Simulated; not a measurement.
A set of 12 reactions (ligand exchange), with CCSD(T)/CBS values in kJ/mol:

```csv
reaction,ΔE
`[AlH2][S][AlH][SiH3]` + `C=CCO` → `C=CC[O][AlH2]` + `[SiH3][AlH][SH]`,-6.1
`CO[SiH2][SiH2]N` + H₂Se → `CO[SiH2][SeH]` + `N[SiH3]`,-78.4
`C[S][AlH][OH]` + CH₃NH₂ → `C[NH][AlH][OH]` + CH₃SH,19.7
`FC1=CB1[SiH3]` + `[OH][Al]([OH])[O][SiH3]` → `[OH][Al]([O][SiH3])[O][SiH3]` + `FC1=CB1`,-108.4
`B[Si](O)(F)OC` + `[CH3][AlH][OH]` → `B[O][AlH][CH3]` + `CO[SiH](O)F`,-171.4
`CBBOC` + `N[SiH](O)F` → `CBO[SiH](N)F` + `BOC`,-169.3
`N[C@H]1O[Si@@H]1[SiH3]` + `C=CCN` → `C=CCN[SiH3]` + `NC1O[SiH2]1`,-48.4
`C[SiH2][SnH2][SH]` + `BO` → `BO[SiH2]C` + `[SH][SnH3]`,-54.5
`[SiH3][O][Hf]([Cl])([Cl])[Cl]` + `[NH2][GaH][OH]` → `[NH2][GaH][O][SiH3]` + `[OH][Hf]([Cl])([Cl])[Cl]`,6.7
`BOC[SiH2]Br` + `O[SiH3]` → `[SiH3]O[SiH2]Br` + `BOC`,-131.3
`[BH2][GeH2][BH]N` + `[NH2][AlH][Cl]` → `B[NH][AlH][Cl]` + `N[BH][GeH3]`,-127.5
`C[Si](C)(C)[Ga]([Cl])[Cl]` + `OBF` → `C[Si](C)(C)OBF` + `[Cl][GaH][Cl]`,-73.8
```

Computed with an electronic-structure code on PBE0-D4/def2-TZVP structures; ΔE is electronic, products minus reactants. CBS: MP2 limit from def2 TZ/QZ plus the TZ coupled-cluster correction, frozen cores. This one scheme is used for every species. DFT in def2-TZVPP. B3LYP here is the variant with VWN-RPA as its local correlation; programs differ in this. Elements past krypton have def2 core potentials. For Br, Ga, Ge, Hf, Se, Sn outer-core shells are correlated without core-valence functions, which leaves a few kJ/mol of doubt a bond. Scalar relativity is left out up to krypton. One conformer a species, not always the lowest. Close contacts that the SMILES don't draw, and that count in the energies: H···Al 2.01 Å in `[AlH2][S][AlH][SiH3]`; H···Al 1.99 Å in `B[NH][AlH][Cl]`.

Q: Give the mean, mean absolute and largest difference (level minus CCSD(T)/CBS, kJ/mol) for: r2SCAN-D4, PBE0-D4, ωB97M-V, B2PLYP, PBE, r2SCAN, PBE0, B3LYP, HF/def2-TZVPP, MP2/def2-TZVPP, SCS-MP2/def2-TZVPP, CCSD(T)/def2-TZVPP, MP2/def2-QZVPP, SCS-MP2/def2-QZVPP. (An estimate is asked.)

A: Computed: 
```csv
level,mean,mean absolute,largest
r2SCAN-D4,1.0,3.3,-7.4
PBE0-D4,7.5,8.9,13.6
ωB97M-V,-3.0,3.5,-7.9
B2PLYP,-5.0,5.0,-15.7
PBE,10.6,11.4,22.5
r2SCAN,0.6,3.3,-7.4
PBE0,6.2,7.5,13.4
B3LYP,-4.0,4.8,-21.4
HF/def2-TZVPP,-17.1,18.5,-33.4
MP2/def2-TZVPP,-3.8,4.1,-8.9
SCS-MP2/def2-TZVPP,-6.6,6.8,-11.5
CCSD(T)/def2-TZVPP,-1.1,2.2,-5.1
MP2/def2-QZVPP,-3.7,3.9,-9.5
SCS-MP2/def2-QZVPP,-6.5,6.6,-10.7
```

The largest T1 diagnostic in the set is 0.015, for `N[C@H]1O[Si@@H]1[SiH3]` (customary mark 0.02).

CCSD(T)/CBS is a level of theory with its own doubt, and the functionals carry their triple-zeta basis error, so these figures describe this set and don't rank the functionals.

Wall times of runs on species here (3 to 17 atoms): PBE0-D4/def2-TZVPP single point (47 runs), 0.35 to 8.5 s each on 2 to 8 threads, plus one NVIDIA H100 GPU for 4 of the runs; wB97M-V/def2-TZVPP single point (47 runs), 1.1 to 29 s each on 2 to 8 threads, plus one NVIDIA H100 GPU for 4 of the runs; PBE0-D4/def2-TZVP relaxation (47 runs), 2.7 s to 2.3 min each on 2 to 8 threads, plus one NVIDIA H100 GPU for 6 of the runs; PBE0-D4/def2-TZVP vibrational analysis (39 runs), 4.5 s to 4.4 min each on 2 to 8 threads, plus one NVIDIA H100 GPU for 3 of the runs. They ran on various AMD EPYC, Arm Neoverse and Intel Xeon processors (where recorded). Some hosts and some GPUs were shared with other jobs. The program was a development build.
